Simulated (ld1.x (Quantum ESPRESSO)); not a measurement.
**Pseudopotential generation for neptunium (Np): PAW, PBE, fully relativistic.**

| Item | Value |
| --- | --- |
| Element | Np (Z = 93) |
| Generator | ld1.x (Quantum ESPRESSO) 7.5 |
| Type | PAW |
| Functional | PBE |
| Relativity | fully relativistic |
| Frozen core | [Xe] 4f14 5d10 |
| Valence charge | 15 |
| Reference configuration | 5f4 6s2 6p6 6d1 7s2 7p0 |
| Partial waves | 6s (bound): rcut 1.85, rcutus 2.25 bohr; 7s (bound): rcut 1.85, rcutus 2.25 bohr; 6p (bound): rcut 2.75, rcutus 3.70 bohr; 7p (bound, empty): rcut 2.75, rcutus 3.70 bohr; 6d (bound): rcut 2.55, rcutus 2.75 bohr; 6d channel at 2.5 Ry: rcut 2.55, rcutus 2.75 bohr; 5f (bound): rcut 1.50, rcutus 1.75 bohr; 5f channel at 0.1 Ry: rcut 1.50, rcutus 1.75 bohr |
| Local potential | all-electron potential smoothed inside 1.70 bohr (lloc = -2) |
| Core correction | a·sin(br)/r model core inside 1.70 bohr |
| Augmentation charge | BESSEL, radius 1.35 bohr |

Open shells are filled in proportion to 2j + 1 (rel_dist='average').

Calculated quality:

```
Configuration tests : test run stopped at test 2 of 7 (negative rho)
```

The ghost test of this file was not conclusive.

Generation and tests took about 3.6 s on one core of a shared server CPU.
